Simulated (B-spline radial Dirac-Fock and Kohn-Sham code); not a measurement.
## Compton profile of No³⁺

System: No³⁺, configuration [Rn] 5f13.

These are calculated numbers from an atomic code on a B-spline grid; the model is the impulse approximation on Dirac-Fock orbitals of the configuration average with a finite nucleus. pz is in atomic units of momentum; subshell profiles are per electron, for a selection of subshells; open shells are spread over both j values by their weights.

| pz | J total | J 3s1/2 | J 4s1/2 | J 4f5/2 | J 6p3/2 |
| --- | --- | --- | --- | --- | --- |
| 0 | 9.411 | 0.0499 | 0.0966 | 0.0391 | 0.370 |
| 0.14 | 9.389 | 0.0499 | 0.0965 | 0.0391 | 0.370 |
| 0.21 | 9.362 | 0.0499 | 0.0963 | 0.0391 | 0.369 |
| 0.3 | 9.307 | 0.0498 | 0.0961 | 0.0391 | 0.368 |
| 0.42 | 9.196 | 0.0498 | 0.0957 | 0.0391 | 0.361 |
| 0.61 | 8.922 | 0.0497 | 0.0947 | 0.0391 | 0.338 |
| 0.87 | 8.371 | 0.0494 | 0.0929 | 0.0391 | 0.277 |
| 1.3 | 7.306 | 0.0489 | 0.0885 | 0.0391 | 0.146 |
| 1.8 | 6.323 | 0.0479 | 0.0818 | 0.0391 | 0.0484 |
| 2.6 | 5.238 | 0.0459 | 0.0684 | 0.0390 | 0.0169 |
| 3.7 | 3.852 | 0.0422 | 0.0486 | 0.0389 | 0.0135 |
| 5.3 | 2.488 | 0.0355 | 0.0255 | 0.0381 | 0.00328 |
| 7.7 | 1.693 | 0.0246 | 0.0117 | 0.0336 | 0.00170 |
| 11 | 1.075 | 0.0125 | 0.0104 | 0.0225 | 0.000570 |
| 16 | 0.5651 | 0.00474 | 0.00488 | 0.00868 | 0.000193 |
| 23 | 0.2752 | 0.00378 | 0.00111 | 0.00181 | 8.11e-05 |
| 33 | 0.1208 | 0.00240 | 0.000873 | 0.000202 | 1.43e-05 |
| 47 | 0.04878 | 0.000509 | 0.000205 | 1.37e-05 | 1.16e-05 |
| 67 | 0.01857 | 0.000117 | 3.35e-05 | < 1e-6 | 4.05e-06 |
| 96 | 0.007054 | 0.000103 | 2.87e-05 | < 1e-6 | < 1e-6 |

J(0) = 9.411. The 6p3/2 subshell gives the largest part, 16 %.

Mean momentum ⟨p⟩ by subshell (a.u.): 1s1/2 138, 2s1/2 48.9, 2p1/2 62.8, 2p3/2 46.7, 3s1/2 23.7, 3p1/2 28.1, 3p3/2 23.3, 3d3/2 28.0, 3d5/2 26.7, 4s1/2 12.7, 4p1/2 14.4, 4p3/2 12.4, 4d3/2 14.1, 4d5/2 13.5, 4f5/2 15.0, 4f7/2 14.7, 5s1/2 6.63, 5p1/2 7.16, 5p3/2 6.22, 5d3/2 6.41, 5d5/2 6.15, 5f5/2 5.24, 5f7/2 5.08, 6s1/2 2.79, 6p1/2 2.86, 6p3/2 2.30.
